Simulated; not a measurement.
The structure below was handed to an optimiser as a first guess. GeHCl3, multiplicity 1.

```xyz
5

Ge    -0.0234    -0.0195     0.1200
Cl    -0.1893     1.9959    -0.5787
Cl     1.8406    -0.7968    -0.4665
Cl    -1.5458    -1.1577    -0.7305
H     -0.0821    -0.0220     1.6557
```
Charge 0, spin multiplicity 1.

Task: Does this structure survive relaxation with PBE0/def2-TZVP, unrestricted, and what comes out?

Result: After 4 energy evaluations the energy has fallen by 2.91 kJ/mol and the intended bonds are there, in a shape that is tetrahedral. The end point (C3v): minimum.

Final distances Ge1–Cl2 2.127 Å, Ge1–Cl3 2.127 Å, Ge1–Cl4 2.127 Å, Ge1–H5 1.525 Å; angles at Ge1 109, 109, 109, 110, 110, 110°.

No other multiplicity that converged ends lower. At the end point <S²> = 0.00. Bonds are judged by distance (1.2 times the sum of covalent radii, 1.32 for bridging hydrogen, 1.5 where pieces are held stiffly; atoms across a flat four-ring of two O, N, S or halogen bridges, and doubly bridged s-block atoms, are not joined).
